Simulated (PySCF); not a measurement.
Structure problem from calculated spectra and properties.

Formula: C6H4FNO2.

| Quantity | Value |
| --- | --- |
| 13C NMR | chemical shifts (computed TMS as zero) by class: 175.0 (1 C), 146.9 (1 C), 138.9 (2 C), 119.6 (2 C) ppm [GIAO HF/pcSseg-1] |
| Couplings | largest of the computed one-bond spin–spin couplings (means over like bonds): 19F–13C -328.6, 13C–1H +179.3 (×2), 13C–1H +174.7 (×2) Hz [B3LYP/pcJ-1, spin–dipole term left out for some pairs] |
| 1H NMR | chemical shifts (computed TMS as zero) by class: 9.15 (2 H), 7.43 (2 H) ppm [GIAO HF/pcSseg-1] |
| NMR, other nuclei | isotropic shieldings of nuclei other than C and H, by class: -203 (1 N), -304 (2 O), 328 (1 F) ppm [GIAO HF/pcSseg-1] |
| UV, strongest line | among the 10 lowest singlet transitions: S10 at 7.57 eV (164 nm, f = 0.291) [TDDFT CAM-B3LYP/def2-SVPD] |
| Rotational structure | rotational constants A, B, C: 3.986, 0.807, 0.671 GHz [PBE0-D3(BJ)/def2-SVP] |

The electronic properties come from PySCF, for the isolated species, density fitting. Levels stand in brackets. Geometry: PBE0-D3(BJ)/def2-SVP; no solvent, vibrations or thermal averaging. Each NMR value is the plain mean over a class of atoms that symmetry, rotation or inversion makes alike.

**Question.** Give a SMILES that accounts for the data.

**Answer.** Numbering: `[O:1]=[N+:2]([O-:3])[c:4]1[cH:5][cH:6][c:7]([F:8])[cH:9][cH:10]1`. 6 carbons fall into 4 classes; from least to most shielded: aromatic C–F carbon [C7] (175.0 ppm), aromatic carbon bearing nitrogen [C4] (146.9 ppm), aromatic CH carbon [C5/C10] (138.9 ppm, 2 C), aromatic CH carbon [C6/C9] (119.6 ppm, 2 C). Hydrogen classes from least to most shielded: 2 H on 2 aromatic CH carbons, C5/C10 (9.15 ppm), 2 H on 2 aromatic CH carbons, C6/C9 (7.43 ppm). The other shieldings belong to: -203 ppm, nitro nitrogen [N2]; -304 ppm, nitro oxygen [O1/O3]; 328 ppm, aryl fluorine [F8]. The couplings run between: -328.6 Hz, aryl fluorine [F8] and aromatic C–F carbon [C7]; +179.3 Hz, aromatic CH carbon [C5] and its hydrogen (with 1 like pair); +174.7 Hz, aromatic CH carbon [C6] and its hydrogen (with 1 like pair). The optimised geometry has point group C2v and is an asymmetric top. Structure: `O=[N+]([O-])C1=CC=C(F)C=C1`. Computed isomers that give other values at the same levels: `O=[N+]([O-])c1ccccc1F` (rotational constant A: 2.317 GHz; this holds for the one conformer computed); `O=[N+]([O-])c1cccc(F)c1` (rotational constant A: 2.736 GHz; this holds for the one conformer computed). The assignments are read from this structure; whether some other isomer fits the data as well wasn't checked.

The values belong to the conformer `[O:1]=[N+:2]([O-:3])[c:4]1[cH:5][cH:6][c:7]([F:8])[cH:9][cH:10]1`: O1–N2–C4–C5 180°.

Wall time of the runs with 14 atoms in the input: HF/pcSseg-1 NMR shielding, 13 s; B3LYP/pcJ-1 indirect spin-spin coupling, 58 s; PBE0-D3(BJ)/def2-SVP geometry optimisation (3 runs), 81 s to 3.1 min each; TDDFT CAM-B3LYP/def2-SVPD, 4.8 min. They ran on one thread of Arm Neoverse V1 or Intel Xeon Platinum 8259CL. This isn't a like-for-like benchmark. The hosts were shared with other jobs.
